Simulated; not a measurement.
W40+, 34 electrons, occupied as [Ar] 3d10 4s2 4p4 (the NIST ground configuration).

All-electron calculation, scalar-relativistic Kohn-Sham, PW91, spin-polarised, spherical densities, finite nucleus; open shells are filled with parallel spins first (spin-orbit coupling, left out, can overturn this in heavy ions); Fermi nuclear charge, rms radius 5.3658 fm. Program: a radial shooting solver on a logarithmic mesh with Libxc functionals.

Energy parts (eV):
| part | energy |
|---|---|
| total | -411813.49 |
| kinetic | 456321.89 |
| electron-nucleus | -949574.49 |
| Hartree | 88311.38 |
| exchange-correlation | -6872.27 |

Orbitals (lengths in bohr, moments of r in powers of bohr; <r^-3> diverges for s and p1/2; r(90%) holds 90 % of the orbital's charge):
orbital  occ.  eigenvalue (eV)  <1/r>  r(90%)      <r^2>  <r^-3>
1s up       1        -71321.62  87.05  0.0334  0.0004631       -
1s down     1        -71319.64  87.05  0.0334  0.0004631       -
2s up       1        -13827.03  20.38   0.120   0.007105       -
2s down     1        -13825.95  20.38   0.120   0.007105       -
2p up       3        -12328.59  18.47   0.113   0.005874   19790
2p down     3        -12326.92  18.47   0.113   0.005874   19790
3s up       1        -4525.173  7.653   0.290    0.04496       -
3s down     1        -4523.402  7.653   0.290    0.04493       -
3p up       3        -4079.670  7.081   0.295    0.04532    4565
3p down     3        -4077.664  7.082   0.295    0.04528    4566
3d up       5        -3580.836  6.692   0.275    0.03710   589.5
3d down     5        -3578.957  6.694   0.275    0.03707   589.7
4s up       1        -2115.274  3.690   0.565     0.1799       -
4s down     1        -2106.537  3.692   0.565     0.1799       -
4p up       3        -1948.381  3.459   0.585     0.1909    1480
4p down     1        -1939.699  3.459   0.586     0.1911    1481

The highest occupied level is 4p down at -1939.7 eV. The density falls to 0.001 e/bohr^3 at r = 1.02 bohr. Summed over all electrons, <r^2> = 1.906 bohr^2, which gives a Langevin (diamagnetic) susceptibility term of -1.51 x 10^-6 cm^3/mol.

The calculation behind this needed 0.12 s on one thread (processor not recorded).
